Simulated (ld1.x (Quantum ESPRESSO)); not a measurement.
Configuration tests for titanium (PAW)

ld1.x (Quantum ESPRESSO) 7.5 input, shortened:

```
&input
   title='Ti', zed=22., rel=1, dft='PBE', iswitch=3,
   config='[Ar] 3d2 4s1.75 4p0.25'
 /
 &inputp
   pseudotype=3, lpaw=.true., tm=.true., lloc=-1, rcloc=1.30,
   nlcc=.true., new_core_ps=.true., rcore=1.50,
   which_augfun='PSQ', rmatch_augfun_nc=.true.
 /
6
3S  1  0   2.00   0.00  1.50  1.65  0.0
4S  2  0   1.75   0.00  1.50  1.65  0.0
3P  2  1   6.00   0.00  1.85  2.10  0.0
4P  3  1   0.25   0.00  1.85  2.10  0.0
3D  3  2   2.00   0.00  2.30  2.55  0.0
3D  3  2   0.00   0.05  2.30  2.55  0.0
 &test
   configts(1)='3s2 3p6 3d2 4s1.75 4p0.25'
 /
```

Energies are relative to the spin-unpolarised reference configuration 3s2 3p6 3d2 4s1.75 4p0.25; without spin polarisation the order of configurations can differ from experiment. Not all tests gave a result: test run stopped at test 5 of 7 (negative rho).

Its overlap operator is not positive definite in a basis up to 400 Ry (lowest eigenvalue p -1.85), so the file is unfit for use: the generalised eigenproblem breaks down once the basis is large enough, and its test numbers describe a broken file.

| valence configuration | charge | ΔE all-electron (eV) | error AE − PS (meV) |
| --- | --- | --- | --- |
| 3s2 3p6 3d2 4s2 4p0 | 0 | -0.755 | -0.1 |
| 3s2 3p6 3d2 4s1 4p0 | +1 | 6.592 | -0.7 |
| 3s2 3p6 3d2 4s0 4p0 | +2 | 20.164 | -2.6 |
| 3s2 3p6 3d2 4s0 4p2 | 0 | 5.533 | -5.0 |

Levels in the configuration 3s2 3p6 3d2 4s2 4p0:

```json
{"level": "3s", "all-electron (eV)": "-62.633", "pseudo (eV)": "-62.657"}
{"level": "3p", "all-electron (eV)": "-38.861", "pseudo (eV)": "-38.882"}
{"level": "3d", "all-electron (eV)": "-4.259", "pseudo (eV)": "-4.272"}
{"level": "4s", "all-electron (eV)": "-4.467", "pseudo (eV)": "-4.466"}
```

The ghost test of this file was not conclusive.

The run behind this took 1.8 s of wall time on one thread (processor not recorded).
